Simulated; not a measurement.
The gradient vanishes at this geometry of [GeBr2]+.

```xyz
3

Ge    -0.0017    -0.0006     0.7376
Br     1.1053    -1.6396    -0.3677
Br    -1.1035     1.6403    -0.3698
```
Charge +1, spin multiplicity 2.

### Question
A frequency calculation with B3LYP (VWN5)/def2-TZVP, unrestricted follows. What does it show?

### Answer
Minimum. Harmonic wavenumbers (cm⁻¹): 85, 264, 331. No other multiplicity that converged ends lower. At this point <S²> = 0.76.
